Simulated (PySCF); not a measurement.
rubidium atom (Rb), doublet (core potentials on Rb); M062X/def2-SVPD, IEF-PCM(dichloromethane) (PySCF).

The PySCF input:
```python
from pyscf import gto, scf, dft, solvent

mol = gto.Mole()
mol.atom = '''
    Rb    0.00000000    0.00000000    0.00000000
'''
mol.basis = 'def2-svpd'
mol.ecp = {'Rb': 'def2-svpd'}
mol.spin = 1
mol.verbose = 4
mol.build()

mf = dft.UKS(mol)
mf.xc = 'm062x'
mf = mf.PCM()
mf.with_solvent.method = 'IEF-PCM'
mf.with_solvent.eps = 8.93
mf.with_solvent.lebedev_order = 41
mf.kernel()
```

Predict the main parts of the log of this PySCF run.


```
PySCF version 2.14.0

[INPUT] verbose = 4
[INPUT] num. atoms = 1
[INPUT] num. electrons = 9
[INPUT] charge = 0
[INPUT] spin (= nelec alpha-beta = 2S) = 1
[INPUT] symmetry False subgroup None
[INPUT] Mole.unit = angstrom
[INPUT] Symbol           X                Y                Z      unit          X                Y                Z       unit  Magmom
[INPUT]  1 Rb     0.000000000000   0.000000000000   0.000000000000 AA    0.000000000000   0.000000000000   0.000000000000 Bohr   0.0

nuclear repulsion = 0
number of shells = 11
number of NR pGTOs = 38
number of NR cGTOs = 27
basis = def2-svpd
ecp = {'Rb': 'def2-svpd'}

******** <class 'pyscf.solvent._attach_solvent.PCMUKS'> ********
method = PCMUKS
initial guess = minao
damping factor = 0
level_shift factor = 0
DIIS = <class 'pyscf.scf.diis.CDIIS'>
diis_start_cycle = 1
diis_space = 8
diis_damp = 0
SCF conv_tol = 1e-09
SCF conv_tol_grad = None
SCF max_cycles = 50
direct_scf = True
direct_scf_tol = 1e-13
number electrons alpha = 5  beta = 4
XC library pyscf.dft.libxc version 7.1.2
    S. Lehtola, C. Steigemann, M. J. T. Oliveira, and M. A. L. Marques,  SoftwareX 7, 1–5 (2018)
XC functionals = m062x
    Y. Zhao and D. G. Truhlar,  Theor. Chem. Acc. 120, 215 (2008)
    Y. Zhao and D. G. Truhlar,  Theor. Chem. Acc. 120, 215 (2008)
radial grids:
    Treutler-Ahlrichs [JCP 102, 346 (1995); DOI:10.1063/1.469408] (M4) radial grids

becke partition: Becke, JCP 88, 2547 (1988); DOI:10.1063/1.454033
pruning grids: <function nwchem_prune>
grids dens level: 3
symmetrized grids: False
atomic radii adjust function: <function treutler_atomic_radii_adjust>
small_rho_cutoff = 0
******** <class 'pyscf.solvent.pcm.PCM'> (In testing) ********

WARN: PCM is an experimental feature. It is still in testing.
Features and APIs may be changed in the future.

lebedev_order = 41 (590 grids per sphere)
eps = 8.93
frozen = False
Set gradient conv threshold to 3.16228e-05
tot grids = 21912
PCM E_diel = -0.0152740085092428
Solvent Energy = -0.0152740085092428
init E= -21.1899052216466

PCM E_diel = -1.2410633183664e-05
Solvent Energy = -1.2410633183664e-05
cycle= 1 E= -24.0057728934107  delta_E= -2.82  |g|= 0.167  |ddm|= 1.45
PCM E_diel = -2.95071352123432e-05
Solvent Energy = -2.95071352123432e-05
cycle= 2 E= -24.0213641767622  delta_E= -0.0156  |g|= 0.048  |ddm|= 0.596
PCM E_diel = -3.17367965500616e-05
Solvent Energy = -3.17367965500616e-05
cycle= 3 E= -24.02286426558  delta_E= -0.0015  |g|= 0.00332  |ddm|= 0.102
PCM E_diel = -3.42933250211877e-05
Solvent Energy = -3.42933250211877e-05
cycle= 4 E= -24.0228839160085  delta_E= -1.97e-05  |g|= 0.000456  |ddm|= 0.039
PCM E_diel = -3.54197858350845e-05
Solvent Energy = -3.54197858350845e-05
cycle= 5 E= -24.0228855081068  delta_E= -1.59e-06  |g|= 0.000114  |ddm|= 0.0174
PCM E_diel = -3.57739312957394e-05
Solvent Energy = -3.57739312957394e-05
cycle= 6 E= -24.0228856054613  delta_E= -9.74e-08  |g|= 5.54e-06  |ddm|= 0.00563
PCM E_diel = -3.57791795536375e-05
Solvent Energy = -3.57791795536375e-05
cycle= 7 E= -24.0228856055161  delta_E= -5.48e-11  |g|= 2.94e-07  |ddm|= 8e-05
PCM E_diel = -3.57792029519278e-05
Solvent Energy = -3.57792029519278e-05
Extra cycle  E= -24.0228856055162  delta_E= -9.95e-14  |g|= 5.6e-08  |ddm|= 8.63e-07
converged SCF energy = -24.0228856055162  <S^2> = 0.75023678  2S+1 = 2.0002368
```
